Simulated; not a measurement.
System: TiO, net charge 0, triplet state. The spin state was set by rule; other spins were not relaxed. SMILES: [O]=[Ti]
Coordinates optimised at B3LYP-D3(BJ)/def2-TZVP:
```
Ti
O 1 1.6124
```
Charge 0, spin multiplicity 3.

Property: vertical electron affinity (to the doublet state of charge -1; a negative value means that the extra electron is unbound and the number depends on the basis; each state is the SCF solution reached for its spin; the UHF <S^2> is 1.27 for the doublet (pure: 0.75); for the doublet T1 is 0.094; for the triplet T1 is 0.046), in eV. Correlated levels leave the core frozen unless marked. UHF or UKS for open shells. Spin-orbit coupling is left out. Frozen are the shells of the preceding noble gas and the d and f shells that filled before the atom's block. No relativistic terms. Anions need diffuse functions: def2-D sets add few. 

```json
[
 {"level": "SVWN5/def2-TZVPD", "program": "unnamed code", "vertical electron affinity (eV)": "1.13"},
 {"level": "PBE/def2-TZVPD", "program": "unnamed code", "vertical electron affinity (eV)": "___"},
 {"level": "r2SCAN/def2-TZVPD", "program": "unnamed code", "vertical electron affinity (eV)": "___"},
 {"level": "B3LYP/def2-TZVPD", "program": "unnamed code", "vertical electron affinity (eV)": "___"},
 {"level": "PBE0/def2-TZVPD", "program": "unnamed code", "vertical electron affinity (eV)": "0.97"},
 {"level": "BHLYP/def2-TZVPD", "program": "unnamed code", "vertical electron affinity (eV)": "1.03"},
 {"level": "CAM-B3LYP/def2-TZVPD", "program": "unnamed code", "vertical electron affinity (eV)": "___"},
 {"level": "wB97M-V/def2-TZVPD", "program": "unnamed code", "vertical electron affinity (eV)": "1.14"},
 {"level": "wB97X-V/def2-TZVPD", "program": "unnamed code", "vertical electron affinity (eV)": "1.03"},
 {"level": "wB97X/def2-TZVPD", "program": "unnamed code", "vertical electron affinity (eV)": "1.35"},
 {"level": "CCSD/def2-SVPD", "program": "unnamed code", "vertical electron affinity (eV)": "1.03"},
 {"level": "CCSD/def2-TZVPPD", "program": "unnamed code", "vertical electron affinity (eV)": "1.11"},
 {"level": "CCSD/def2-QZVPPD", "program": "unnamed code", "vertical electron affinity (eV)": "1.14"}
]
```

Problem. Fill in the missing entries.

Solution. 
- PBE/def2-TZVPD, vertical electron affinity (eV): 0.96
- r2SCAN/def2-TZVPD, vertical electron affinity (eV): 0.84
- B3LYP/def2-TZVPD, vertical electron affinity (eV): 1.10
- CAM-B3LYP/def2-TZVPD, vertical electron affinity (eV): 1.08
